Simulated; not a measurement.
Problem. Coulomb parameter of the 4d shell of the technetium ion Tc+ in the model configuration [Kr] 4d4 5s1 5p1, as a second difference U = [E(n + 1) + E(n - 1) - 2 E(n)] / (1)^2 with all orbitals relaxed. "Bare": the charge of the atom changes with n. "Screened": the 5p shell takes up the change at fixed total charge, which measures U(4d,4d) + U(5p,5p) - 2 U(4d,5p). All-electron calculation, scalar-relativistic Kohn-Sham, PBE, spin-unpolarised, spherical densities, point nucleus. Program: a radial shooting solver on a logarithmic mesh with Libxc functionals. Estimate both.

Solution. U(bare) = 11.058 eV, U(screened by 5p) = 2.643 eV, against the Slater integral F0(4d,4d) = 15.615 eV with frozen orbitals.

Run times: 5 timed runs behind this took 0.13 to 0.16 s of wall time each (median 0.15 s), on one thread (processor not recorded).
